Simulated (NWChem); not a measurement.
Molecule: AlH5O2; SMILES of its parts O.[OH][AlH2]

```xyz
8

Al     0.7420     0.1174     0.0415
H      1.5743    -0.2589    -1.2685
H      1.4637     0.4514     1.4210
O     -0.8495     0.8293    -0.2226
H     -1.1522     1.6847     0.0835
O     -0.3664    -1.5414     0.2601
H     -1.1649    -0.9849     0.0947
H     -0.3033    -2.1818    -0.4605
```
Atoms are numbered in this order, from 1.

Computed with NWChem. Geometry optimised at PBE0/def2-SVP; all other runs use it. Pople sets run with spherical d functions.

```
quantity                                                             level  value
-----------------------------------------------------  -------------------  -----
orbital gap (eV)                                                N12/6-31G*    [?]
charge (e), ESP Al1                                         B3LYP/def2-SVP   0.85
vertical ionisation energy, ΔSCF (eV)                  Hartree-Fock/6-31G*   9.75
first state with f > 0.002 (eV), Al K edge, unshifted  PBE0/def2-TZVP, TDA    [?]
dipole (D)                                                   PBE0/def2-SVP   2.72
highest harmonic frequency (cm⁻¹)                            PBE0/def2-SVP    [?]
```

Task: Some entries are withheld; supply them.

Result: 
- orbital gap (eV), value: 5.43
- first state with f > 0.002 (eV), Al K edge, unshifted, value: 1525.2
- highest harmonic frequency (cm⁻¹), value: 3992
